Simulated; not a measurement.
Basis sets compared for AlH2(OEt) (C₂H₇AlO). Total charge 0; singlet. Geometry PBE-D4/def2-SVP. The program on 2 threads of AMD EPYC 7R13 on a shared host; times are rough, and most runs start from earlier orbitals.

Cartesian coordinates in Å:
```
Al -1.856 -1.085 0.909
H -2.219 -0.756 2.429
H -2.864 -1.805 -0.099
O -0.322 -0.663 0.343
C 0.915 -0.249 -0.142
C 0.863 1.176 -0.685
H 1.679 -0.308 0.669
H 1.257 -0.940 -0.949
H 1.856 1.488 -1.067
H 0.133 1.253 -1.517
H 0.558 1.888 0.109
```

Binding counts from free atoms (Al doublet, H doublet, O triplet, C triplet) in the same basis, without a counterpoise term.

```csv
level,functions,energy (Eh),HOMO (eV),LUMO (eV),binding per atom (eV),wall time
HF/STO-3G,31,-391.7396,-7.09,9.46,3.50,0.16 s
PBE-D4/def2-SVP,95,-397.5733,-6.02,-1.56,3.77,0.85 s
PBE0-D4/def2-SVP,95,-397.6160,-7.46,-0.78,3.72,1 s
```

Estimate the rows for HF/def2-TZVP, PBE-D4/def2-TZVP, PBE0-D4/def2-TZVP.


| level | functions | energy (Eh) | HOMO (eV) | LUMO (eV) | binding per atom (eV) | wall time |
| --- | --- | --- | --- | --- | --- | --- |
| HF/def2-TZVP | 172 | -396.6912 | -11.01 | 1.67 | 2.76 | 1 s |
| PBE-D4/def2-TZVP | 172 | -397.8378 | -6.13 | -1.68 | 3.74 | 1.5 s |
| PBE0-D4/def2-TZVP | 172 | -397.8761 | -7.54 | -0.92 | 3.69 | 2 s |
